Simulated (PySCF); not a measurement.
C3H10BN. Atoms are numbered in the order given.

```xyz
15

B      0.7852     0.7461     0.0000
H      1.9956     0.6387     0.0000
C      0.0878     2.1647     0.0000
H      0.8185     2.9857     0.0000
H     -0.5600     2.3004    -0.8836
H     -0.5600     2.3004     0.8836
N      0.0672    -0.4571     0.0000
C     -1.3730    -0.5407     0.0000
C      0.7118    -1.7484     0.0000
H     -1.7417    -1.0838     0.8893
H     -1.7417    -1.0838    -0.8893
H     -1.8220     0.4596     0.0000
H      0.4270    -2.3393    -0.8898
H      0.4270    -2.3393     0.8898
H      1.8016    -1.6226     0.0000
```

Geometry: PBE0-D3(BJ)/def2-SVP. A frequency run showed that this geometry is not a minimum. The values are those of a single conformer.

Calculation: PBE/def2-TZVP (PySCF).

ESP charges are fitted to the potential on shells at 1.4 to 2.0 van der Waals radii. Atomic charges (e):

```tsv
atom	IAO	Mulliken	ESP fit	meta-Löwdin	Löwdin
B1	0.07	-0.04	0.30	0.00	-0.57
H2	-0.01	-0.01	-0.14	-0.01	0.07
C3	-0.58	-0.50	-0.75	-0.47	-0.31
H4	0.16	0.13	___	0.13	0.14
H5	0.15	0.13	___	0.12	0.15
H6	0.15	0.13	___	0.12	0.15
N7	-0.17	0.01	0.16	-0.10	0.21
C8	-0.32	-0.30	___	-0.25	-0.28
C9	-0.31	-0.28	___	-0.24	-0.29
H10	0.14	0.12	___	0.11	0.12
H11	0.14	0.12	___	0.11	0.12
H12	0.15	0.14	___	0.13	0.13
H13	0.13	0.11	___	0.11	0.12
H14	0.13	0.11	___	0.11	0.12
H15	0.16	0.14	___	0.13	0.13
```

Problem. Some entries are withheld; supply them. (Estimate from the structure and the level; the computed values follow.)

Solution. 
- H4, ESP fit: 0.18
- H5, ESP fit: 0.17
- H6, ESP fit: 0.17
- C8, ESP fit: -0.45
- C9, ESP fit: -0.61
- H10, ESP fit: 0.14
- H11, ESP fit: 0.14
- H12, ESP fit: 0.15
- H13, ESP fit: 0.18
- H14, ESP fit: 0.18
- H15, ESP fit: 0.18

Problem. Give the Mayer and Wiberg (Löwdin basis) orders of the bonds. (The exact figures need the calculation; the answer reports its results.)

Solution. 
```
bond    Mayer  Wiberg
------  -----  ------
B1–H2    0.99    0.86
B1–C3    1.02    1.33
C3–H4    0.96    0.87
C3–H5    0.94    0.86
C3–H6    0.94    0.86
B1–N7    1.45    1.66
N7–C8    0.95    1.25
N7–C9    0.96    1.25
C8–H10   0.96    0.91
C8–H11   0.96    0.91
C8–H12   0.97    0.89
C9–H13   0.96    0.91
C9–H14   0.96    0.91
C9–H15   0.97    0.90
```
